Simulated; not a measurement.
Reactions of CH₅NTe (`NC[TeH]`).

Gas-phase electronic energies from the program, PBE0-D4/def2-TZVP geometries. CCSD(T)/CBS adds triple-zeta CCSD(T) − MP2 to the extrapolated MP2 energy (def2 sets, frozen cores). This one scheme is used for every species. Functionals use def2-TZVPP. B3LYP here is the variant with VWN-RPA as its local correlation; programs differ in this. Elements past krypton have def2 core potentials. For Ge, I, Sb, Se, Te outer-core shells are correlated without core-valence functions, which leaves a few kJ/mol of doubt a bond. Scalar relativity is left out up to krypton. Each species was taken in one conformer, which may not be the lowest.

| reaction | B3LYP-D4 (kcal/mol) | B2PLYP (kcal/mol) | PBE0-D4 (kcal/mol) | MP2/CBS(def2) (kcal/mol) | CCSD(T)/CBS(def2) (kcal/mol) |
| --- | --- | --- | --- | --- | --- |
| `NC[TeH]` + `[OH][GeH2][SeH]` → `[OH][GeH2][TeH]` + `NC[SeH]` | 1.1 | 1.1 | 0.6 | 1.2 | 1.4 |
| `NC[TeH]` + H₂ → H₂Te + CH₃NH₂ | -13.4 | -14.6 | -13.9 | -10.2 | -12.5 |
| `NC[TeH]` + CH₃NH₂ → `CNCN` + H₂Te | 0.9 | 1.0 | 0.4 | 3.6 | 2.0 |
| `NC[TeH]` + `C[SiH]1[O][AlH]1` → `C[SiH]1[O][Al]1[TeH]` + CH₃NH₂ | -37.1 | -38.2 | -39.0 | -39.1 | -38.2 |
| `NC[TeH]` + `FC1C=N1` → `FC1N=C1[TeH]` + CH₃NH₂ | -7.7 | -7.5 | -7.4 | -6.8 | -6.1 |
| `NC[TeH]` + `C[SiH](N)CS` → `SC[TeH]` + `C[SiH](N)CN` | 3.5 | 3.1 | 3.8 | 3.1 | 3.2 |
| `NC[TeH]` + PH₃ → `P[TeH]` + CH₃NH₂ | -16.4 | -16.2 | -17.3 | -16.5 | -15.9 |
| `NC[TeH]` + `[OH][SbH2]` → `NC[O][SbH2]` + H₂Te | 1.3 | 2.2 | 1.3 | 5.1 | 3.3 |
| `NC[TeH]` + `FC1CO1` → `FC1([TeH])CO1` + CH₃NH₂ | 2.6 | 2.9 | 2.9 | 2.7 | 2.8 |
| `NC[TeH]` + HI → `[TeH]CI` + NH₃ | -6.5 | -6.9 | -6.0 | -11.2 | -8.8 |

Largest T1 diagnostic: 0.015, for `C[SiH]1[O][AlH]1`.

Wall-clock times of runs on species here (2 to 15 atoms): PBE0-D4/def2-TZVPP single point (24 runs), 0.05 to 4.5 s each; B3LYP-D4/def2-TZVPP single point (24 runs), 0.1 to 7.5 s each; PBE0-D4/def2-TZVP relaxation (24 runs), 0.15 to 49 s each; CCSD(T)/def2-TZVPP single point (24 runs), 0.1 s to 16 min each; PBE0-D4/def2-TZVP vibrational analysis (21 runs), 0.15 s to 2.9 min each. They ran on 2 to 4 threads of various AMD EPYC, Arm Neoverse and Intel Xeon processors (where recorded). Some hosts were shared, so the times are rough. The program was a development build.
